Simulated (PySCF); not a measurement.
Species: C2H11NSi2.
Geometry (PBE0-D3(BJ)/def2-SVP, Å), atoms numbered from 1 in this order:
```xyz
16
C2H11NSi2 angstrom
C     -1.7142   -1.2594   -0.2994
Si    -0.8185    0.0117    0.7679
C     -0.9658    1.7306   -0.0042
Si     1.4392   -0.6060    0.9133
N      2.0415   -0.5988   -0.7263
H     -1.2181   -1.3308   -1.2801
H     -2.7681   -0.9823   -0.4584
H     -1.6850   -2.2573    0.1645
H     -1.4217    0.0443    2.1421
H     -0.4386    2.4870    0.5973
H     -0.5369    1.7418   -1.0191
H     -2.0221    2.0329   -0.0829
H      2.1807    0.2798    1.8830
H      1.5938   -2.0045    1.4274
H      2.9566   -0.9968   -0.9132
H      1.9235    0.2505   -1.2693
```

Computed at PBE0/pcSseg-1 (PySCF, non-relativistic), with Q(14N) = 0.02044 b: N5, 14N (I = 1): χzz = -4.600 MHz, η = 0.283.

Problem. Where would the pure quadrupole (NQR) lines of 14N at N5 fall for the rigid, isolated species?

Solution. From ν± = (3/4)|χ|(1 ± η/3) and ν0 = |χ|η/2: ν+ 3.775 MHz, ν− 3.125 MHz, ν0 0.650 MHz (silicon-bound nitrogen).

In a crystal, neighbours and librations shift these lines. The small basis limits the accuracy of the gradients.

These values come from a run that also computed NMR shieldings. Time: 19 s (grids of density and orbitals included); peak memory 0.93 GiB. Hardware: one thread of an Arm Neoverse V2 (shared host).

One conformer stands for the species.
